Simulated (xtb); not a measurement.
C5H9O2 (SMILES CC(=O)C=C(C)[OH2+]), charge +1, singlet, at a GFN2-xTB geometry; GFN2-xTB run with xtb.

A correct input:

Input for xtb:
```
$ xtb mol.xyz --gfn 2 --chrg 1 --uhf 0 --json

# file mol.xyz
16

C      2.64458062    -0.07007123    -0.50424723
C      1.27771519    -0.51430764    -0.10971693
O      0.97500393    -1.63455360     0.19351909
C      0.26308705     0.61217752    -0.12236214
C     -1.02131824     0.41375702     0.10047826
C     -1.78790725    -0.79679226     0.40481506
O     -1.94310342     1.60821276    -0.01702034
H      3.00870030     0.68375893     0.19237984
H      2.62323352     0.37501649    -1.49781951
H      3.32287322    -0.91875363    -0.50205637
H      0.66189802     1.59041510    -0.34740887
H     -2.57226957    -0.95889696    -0.33442828
H     -2.24194258    -0.74717110     1.39512987
H     -1.10457305    -1.64787516     0.38781835
H     -1.48532732     2.46578543     0.11264879
H     -2.72474057     1.49986742     0.56794391
```

It converges to -22.91425 Eh.

Edit:
```diff
-$ xtb mol.xyz --gfn 2 --chrg 1 --uhf 0 --json
+$ xtb mol.xyz --gfn 2 --json
+# file .CHRG
+2
+
```

Task: Predict the outcome of the edited job.

Result: A .CHRG file left from another job sets the charge, as no --chrg was typed. The run ends without an error, but with the wrong result: -22.24091 Eh against -22.91425 Eh for the correct input (422.5 kcal/mol). Signs: gap 3.33 eV in place of 2.83 eV; gradient norm 0.066 Eh/bohr in place of 0.000 Eh/bohr.

Edit:
```diff
-$ xtb mol.xyz --gfn 2 --chrg 1 --uhf 0 --json
+$ xtb mol.xyz --gfn 3 --chrg 1 --uhf 0 --json
```

Task: Predict the outcome of the edited job.

Result: --gfn 3 names no method. The program accepts it and gives the same energy as the correct input, -22.91425 Eh, so here the slip does no harm.

Edit:
```diff
 # file mol.xyz
-16
+15
```

Task: What happens when this is run?

Result: The first line of the XYZ file counts one atom too few. The run ends without an error, but with the wrong result: -22.36651 Eh against -22.91425 Eh for the correct input (343.7 kcal/mol). Signs: gap 3.45 eV in place of 2.83 eV; gradient norm 0.144 Eh/bohr in place of 0.000 Eh/bohr.

Edit:
```diff
-H     -1.48532732     2.46578543     0.11264879
+H    -1.73710417    1.99412046    0.04133077
```

Task: What happens when this is run?

Result: Atom 15 was placed far too close to atom 7. The run ends without an error, but with the wrong result: -21.50845 Eh against -22.91425 Eh for the correct input (882.2 kcal/mol). Signs: gap 2.78 eV in place of 2.83 eV; gradient norm 8.605 Eh/bohr in place of 0.000 Eh/bohr.
